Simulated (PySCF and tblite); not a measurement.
Values are calculated unless marked as measured or tabulated.
3 regioisomers of C7H5ClO:

| isomer | SMILES |
| --- | --- |
| A | [O:1]=[c:2]1[cH:3][cH:4][cH:5][c:6]([Cl:7])[cH:8][cH:9]1 |
| B | [O:1]=[c:2]1[cH:3][cH:4][cH:5][cH:6][cH:7][c:8]1[Cl:9] |
| C | [O:1]=[c:2]1[cH:3][cH:4][cH:5][cH:6][c:7]([Cl:8])[cH:9]1 |

Protocol: conformer search, at most 6 conformers an isomer, GFN2-xTB geometries, energies PBE0/pcSseg-1 (D3(BJ) added where defined), GIAO shieldings PBE0/pcSseg-1, weights at 298.15 K with GFN2-xTB thermal terms. Programs: PySCF with density fitting and tblite.

Q: What shifts does each isomer give (ppm)?

A: 
A: ¹H (against TMS): 7.26 (H8, 1H), 7.21 (H5, 1H), 7.12 (H3, 1H), 7.11 (H9, 1H), 7.06 (H4, 1H). ¹³C (against TMS): 187.3 (C2), 154.7 (C6), 152.5 (C3), 152.4 (C9), 142.2 (C8), 140.1 (C5), 138.1 (C4).

B: ¹H (against TMS): 7.93 (H7, 1H), 7.43 (H3, 1H), 7.34 (H4, 1H), 7.16 (H5, 1H), 7.07 (H6, 1H). ¹³C (against TMS): 180.5 (C2), 168.2 (C8), 148.5 (C3), 140.2 (C5), 139.9 (C4), 139.0 (C7), 138.0 (C6).

C: ¹H (against TMS): 7.46 (H9, 1H), 7.16 (H3, 1H), 7.12 (H6, 1H), 7.11 (H4, 1H), 6.90 (H5, 1H). ¹³C (against TMS): 184.0 (C2), 155.9 (C7), 155.4 (C3), 152.5 (C9), 145.0 (C6), 139.5 (C5), 138.8 (C4).

Shifts are unscaled: against experiment ¹³C can be off by 15 ppm or more and ¹H by 0.8 ppm.

Time and hardware: the run behind this (14 atoms in its input) needed 1.9 min (wall time) on one thread of Arm Neoverse V2, with a peak memory of 1.1 GiB. The host was shared with other jobs.
